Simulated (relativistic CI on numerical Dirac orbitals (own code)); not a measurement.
# Md⁵⁴⁺: sensitivity of the levels to the model

Base calculation: Dirac-Coulomb-Breit CI, orbitals from a KLI potential per configuration, model QED, unscaled Slater integrals.

CI space (outside the closed core [Ar] 3d10): 4s2 4p6 4d10 4f, 4s2 4p6 4d9 4f2, 4s2 4p5 4d10 4f2, 4s2 4p6 4d10 5s, 4s2 4p4 4d10 4f3, 4s2 4p6 4d10 5p, 4s 4p6 4d10 4f2, 4s2 4p6 4d9 4f 5s, 4s2 4p6 4d8 4f2 5s, 4s2 4p6 4d10 5d, 4s2 4p6 4d9 5s2, 4s2 4p6 4d9 4f 5p, 4s2 4p6 4d10 5f, 4p6 4d10 4f3, 4s2 4p6 4d9 5s 5p, 4s2 4p6 4d10 5g. Levels of other configurations are missing.

Variants: (1) configuration mixing switched off; (2) only the first 3 configurations. Shifts of the energy above 4s2 4p6 4d10 4f 2F°_5/2, in eV, for the lowest level and the first level of each name with at least 55 % of one term (blank where a level changes its place among those of its configuration and J or its character, or is not in the variant):

```
                  Level     Base    Δ(1)    Δ(2)
4s2 4p6 4d10 4f 2F°_5/2    0.000   0.000   0.000
4s2 4p6 4d10 4f 2F°_7/2   26.338  -0.003  -0.005
 4s2 4p6 4d9 4f2 4F_3/2  329.391  -0.756  -0.542
 4s2 4p6 4d9 4f2 4P_1/2  346.190  -0.659  -0.446
4s2 4p6 4d9 4f2 4K_15/2  358.012  -0.821  -0.607
4s2 4p6 4d9 4f2 2L_17/2  364.541  -0.820  -0.606
 4s2 4p6 4d9 4f2 2D_3/2  366.013  -0.739  -0.525
4s2 4p6 4d9 4f2 4K_17/2  384.456  -0.821  -0.607
```

At this charge energies of transitions that change n are usually good to better than 1 %, and those within a shell (Δn = 0) to a few per cent.

Ionisation energy from the two ground configurations alone: base 3092.96 eV. The NIST ASD value (theoretical) is 3050 eV.

LS names give the leading component of a level, which can be under half, so a name can repeat, a term be missing and a line seem to break the LS rules.

Cost: 3 timed runs behind this took 0.26 to 1.5 s of wall time each, on one thread (processor not recorded).
